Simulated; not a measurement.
`C#CBO` + CH₃SH → `CSBO` + `C#C` at 400 K and 1 bar (ligand exchange at a B–C bond).

Computed with an electronic-structure code on PBE0-D4/def2-TZVP structures; ΔE is electronic, products minus reactants. CCSD(T)/CBS adds triple-zeta CCSD(T) − MP2 to the extrapolated MP2 energy (def2 sets, frozen cores). This one scheme is used for every species. Each species was taken in one conformer, which may not be the lowest.

```
species  CCSD(T)/CBS energy (Eh)  H − E (kJ/mol)  S (J/(mol·K))
`C#CBO`               -177.86821           145.8          304.4
  CH₃SH               -438.22835           138.7          269.4
 `CSBO`               -538.87828           202.7          344.8
  `C#C`                -77.22717            85.5          213.8
```

H − E and S are ideal-gas, rigid-rotor, harmonic terms from PBE0-D4/def2-TZVP, for one conformer and one mirror image of each species. 1 Eh = 2625.50 kJ/mol, R = 8.31446 J/(mol·K).

Question: By hand: ΔE, ΔH, ΔS and ΔG.

Answer: ΔE = (-538.87828) + (-77.22717) − (-177.86821) − (-438.22835) = -0.00889 Eh = -23.3 kJ/mol. Δ(H − E) = 202.7 + 85.5 − 145.8 − 138.7 = 3.7, so ΔH = -19.6 kJ/mol. ΔS = 344.8 + 213.8 − 304.4 − 269.4 = -15.2 J/(mol·K). ΔG = -19.6 − 400 × (-15.2)/1000 = -13.5 kJ/mol.

Question: By hand: the equilibrium constant, and the temperature at which ΔG would vanish if ΔH and ΔS stayed fixed.

Answer: log₁₀ K = −ΔG/(RT ln 10) = 1.8. ΔG = 0 at ΔH/ΔS = 1289 K, though so small a ΔS makes that figure unsure.

ΔH outweighs TΔS. A doubt of 5 kJ/mol in ΔE shifts log₁₀ K by 0.7 here. Other conformers and mirror images would add mixing entropy, several J/(mol·K) or more a flexible species. Modes under 60 cm⁻¹, often nearly free rotors, make the harmonic entropy too high. These are equilibria of isolated gas molecules and say nothing of rates. Largest T1 diagnostic: 0.015 (customary marks: 0.02 for closed shells, 0.045 for open ones).

Wall-clock times of runs on species here (4 to 9 atoms): PBE0-D4/def2-TZVP relaxation (4 runs), 2.4 to 72 s each; PBE0-D4/def2-TZVP vibrational analysis (4 runs), 6 s to 1.7 min each. They ran on 2 to 4 threads of Arm Neoverse V2 or Intel Xeon 6975P-C (where recorded). Some hosts were shared, and the program was a development build.
